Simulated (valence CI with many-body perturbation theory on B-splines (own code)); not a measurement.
## Level structure of Db66+

Calculated by valence CI with perturbative core correlation (CI+MBPT): three valence electrons over a frozen Dirac-Fock core [Kr], radial functions for each j: 9 s, 9 p, 10 d, 8 f, 5 g, 3 h, 1 i, with the one-electron correlation potential Σ1, the two-electron term Σ2, the three-electron term Σ3, Breit, model QED; selected CI, second order for the rest (own B-spline code, finite nucleus).

The last digits are not significant, and no measured levels were compared; by estimate large intervals hold to a few tenths of a per cent, small ones and those within an open d or f shell to about a per cent. The list stops below the first excitations out of the core. Only levels of the ground parity were solved; by the run's estimate the other parity begins above the list, which can be wrong where configurations are misplaced.

Levels 1 to 8 of 8, with energies above the lowest level, (4d3/2^3) J=3/2. "Leading %" is the weight of the configuration and term that name the level; weights of strongly mixed levels are sums over their largest components and can fall short. In the jj column 3d3/2^4 stands for four electrons in 3d with j = 3/2. Lifetimes count E1, E2, E3, M1 and M2 decay at the calculated energies, and are blank where another channel may lead or the interval is too uncertain; long ones can be off by a factor of two.

```csv
No.,Configuration,Term,J,E (eV),Leading %,Lifetime,g,Second component,Leading jj
1,4d3,2D,3/2,0.00,43,,0.761,38 % 4d3 4F,4d3/2^3 (100 %)
2,4d3,4F,5/2,110.20,78,67.9 ns,1.060,20 % 4d3 2D,4d3/2^2 4d5/2 (100 %)
3,4d3,4P,3/2,113.59,38,87.7 ns,1.146,35 % 4d3 4F,4d3/2^2 4d5/2 (100 %)
4,4d3,2H,9/2,116.75,50,,1.018,40 % 4d3 2G,4d3/2^2 4d5/2 (100 %)
5,4d3,2G,7/2,117.21,51,41.5 μs,1.026,25 % 4d3 2F,4d3/2^2 4d5/2 (100 %)
6,4d3,4P,1/2,117.24,55,237 ns,1.761,45 % 4d3 2P,4d3/2^2 4d5/2 (100 %)
7,4d3,2D,5/2,132.91,53,1.13 μs,1.192,25 % 4d3 2F,4d3/2^2 4d5/2 (99 %)
8,4d3,4F,7/2,225.87,74,41.1 ns,1.141,24 % 4d3 2G,4d3/2 4d5/2^2 (100 %)
```

The ionisation energy to 4d2 3F_2 of the next ion comes out as 4711 eV (NIST: 4710 ± 40 eV (theoretical)). All 8 levels together are meant to be complete up to 226.34 eV.

Cost: the calculation behind this took 47 s on one thread of Arm Neoverse V2. The host was shared, so the time is rough.
